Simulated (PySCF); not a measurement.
Several molecules and their computed UV-vis stick spectra, shuffled. Method: PySCF, TDDFT CAM-B3LYP/def2-SVPD, vertical, gas phase, core orbitals frozen in the response. Geometries: GFN2-xTB; one conformer of each isolated species. Triplets are in the Tamm–Dancoff approximation.

A. `CCCC=C=S`
B. `CSC[C@@H](C)S`
C. `C=C1CCC[Si@H]1[SiH3]`
D. `CCC(C)=C=S`

Lowest singlet levels (six at most, fewer where fewer were computed) with oscillator strengths:

1. 225 nm (f 0.001); 223 nm (f 0.002); 202 nm (f 0.025); 199 nm (f 0.054); 193 nm (f 0.002); 181 nm (f 0.027); T1 5.08 eV
2. 551 nm (f 0.000); 226 nm (f 0.024); 221 nm (f 0.014); 213 nm (f 0.000); 195 nm (f 0.020); 191 nm (f 0.395); T1 1.91 eV
3. 199 nm (f 0.064); 191 nm (f 0.163); 187 nm (f 0.060); 182 nm (f 0.046); 176 nm (f 0.001); 171 nm (f 0.009); T1 4.08 eV
4. 523 nm (f 0.000); 224 nm (f 0.012); 213 nm (f 0.011); 209 nm (f 0.001); 187 nm (f 0.275); 186 nm (f 0.418); T1 2.04 eV

Task: Which spectrum belongs to which structure?

Result: 1 = B, 2 = D, 3 = C, 4 = A.
- A: S1 at 2.37 eV, HOMO→LUMO (99%); Löwdin shares by element: HOMO carbon 45% or more, sulfur 44%; LUMO carbon 48% or more, sulfur 41%, hydrogen 5% or more; HOMO -7.51 and LUMO -0.92 eV.
- B: S1 at 5.51 eV, HOMO→LUMO (28%), HOMO-1→LUMO (25%); Löwdin shares by element: HOMO sulfur 70%, carbon 17% or more; LUMO sulfur 45%, carbon 8% or more, hydrogen 6% or more (atoms not listed hold the other 41%); HOMO -7.80 and LUMO 0.96 eV.
- C: S1 at 6.24 eV, HOMO-1→LUMO (44%), HOMO→LUMO (24%), HOMO-2→LUMO (19%); Löwdin shares by element: HOMO carbon 70% or more, silicon 7% or more (atoms not listed hold the other 23%); LUMO carbon 45% or more, silicon 22% (atoms not listed hold the other 33%); HOMO -8.58 and LUMO 0.67 eV.
- D: S1 at 2.25 eV, HOMO→LUMO (99%); Löwdin shares by element: HOMO sulfur 44%, carbon 43% or more; LUMO carbon 50% or more, sulfur 42%; HOMO -7.22 and LUMO -0.77 eV.
A and D have S1 within 0.12 eV of each other; their strongest listed levels stand at 6.65 eV (f 0.418) and 6.50 eV (f 0.395).

Cost: 4 timed runs behind this (TDDFT CAM-B3LYP/def2-SVPD; inputs of 14 to 19 atoms) took 27 to 80 s of wall time each, on one thread of various Arm Neoverse and Intel Xeon processors (where recorded). Some hosts were shared with other jobs, which can slow a run.
